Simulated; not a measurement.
Polarisability of the rutherfordium ion Rf+, [Rn] 5f14 6d1 7s2, at imaginary frequency. All-electron calculation, scalar-relativistic Kohn-Sham, LDA (Slater exchange, Perdew-Wang correlation), spin-unpolarised, spherical densities, finite nucleus; Fermi nuclear charge, rms radius 5.95 fm (estimated from 0.836 A^(1/3) + 0.57 fm). Program: a radial shooting solver on a logarithmic mesh with Libxc functionals. Response by self-consistent Sternheimer equations with the Hartree and adiabatic LDA kernel, the relativistic mass of each level held fixed and spin-orbit coupling left out.

w (hartree),alpha1(iw) (bohr^3)
0.00266,44.13
0.0143,43.98
0.0360,43.19
0.0697,40.95
0.118,36.60
0.186,30.21
0.280,22.86
0.413,16.08
0.605,10.81
0.892,7.094
1.35,4.516
2.12,2.688
3.59,1.397
6.94,0.5541
17.5,0.1254

Static values: alpha1 = 44.13 bohr^3 (6.540 angstrom^3; uncoupled 79.74). C6 = 460.5, triple-dipole C9 = 13800 atomic units. One-pole (London) frequency 4 C6 / (3 alpha1^2) = 0.315 hartree, against 0.356 for minus the highest occupied eigenvalue.

Time and hardware: the run behind this took 2.1 s (wall time) on one thread (processor not recorded).
